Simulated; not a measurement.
Question: The californium ion Cf2+, configuration [Rn] 5f9 7s1 (not the ground configuration). Method: scalar-relativistic Kohn-Sham, PBEsol, spin-polarised, spherical densities, finite nucleus; open shells are filled with parallel spins first (spin-orbit coupling, left out, can overturn this in heavy ions); Fermi nuclear charge, rms radius 5.82 fm (estimated from 0.836 A^(1/3) + 0.57 fm); computed with a radial shooting solver on a logarithmic mesh with Libxc functionals. Some entries of the table are withheld. Estimate them.

| orbital | occ. | eigenvalue (Ry) | r(max) (bohr) |
|---|---|---|---|
| 1s up | 1 | -9956.623 | 0.007214 |
| 1s down | 1 | -9956.622 | 0.007214 |
| 2s up | 1 | -1909.585 | 0.04371 |
| 2s down | 1 | -1909.582 | 0.04371 |
| 2p up | 3 | -1549.787 | 0.03807 |
| 2p down | 3 | -1549.784 | 0.03807 |
| 3s up | 1 | -492.9206 | 0.1243 |
| 3s down | 1 | -492.8716 | 0.1243 |
| 3p up | 3 | -394.4825 | 0.1286 |
| 3p down | 3 | -394.4308 | 0.1286 |
| 3d up | 5 | -317.0529 | 0.1055 |
| 3d down | 5 | -317.0115 | 0.1055 |
| 4s up | 1 | -131.1851 | 0.2758 |
| 4s down | 1 | -131.1518 | 0.2758 |
| 4p up | 3 | -99.10028 | 0.2978 |
| 4p down | 3 | -99.07119 | 0.2979 |
| 4d up | 5 | -69.63363 | 0.3004 |
| 4d down | 5 | -69.60121 | 0.3004 |
| 4f up | 7 | -39.45438 | 0.2575 |
| 4f down | 7 | -39.40555 | 0.2576 |
| 5s up | 1 | -31.12595 | 0.5637 |
| 5s down | 1 | -30.97444 | 0.5631 |
| 5p up | 3 | -20.90801 | 0.6298 |
| 5p down | 3 | -20.71644 | 0.6289 |
| 5d up | 5 | -10.93317 | 0.7040 |
| 5d down | 5 | -10.70988 | 0.7024 |
| 6s up | 1 | -5.66407 | 1.180 |
| 6s down | 1 | -5.46263 | 1.184 |
| 6p up | 3 | (1) | 1.422 |
| 6p down | 3 | (2) | 1.432 |
| 5f up | 7 | (3) | 0.8655 |
| 5f down | 2 | (4) | 0.8645 |
| 7s up | 1 | (5) | 2.844 |
| 7s down | 0 | (6) | 2.873 |

Answer: 
(1) 6p up eigenvalue (Ry): -3.21746
(2) 6p down eigenvalue (Ry): -3.06337
(3) 5f up eigenvalue (Ry): -1.87025
(4) 5f down eigenvalue (Ry): -1.65013
(5) 7s up eigenvalue (Ry): -1.29858
(6) 7s down eigenvalue (Ry): -1.19278

Cost: the run behind this took 0.47 s of wall time on one thread (processor not recorded).
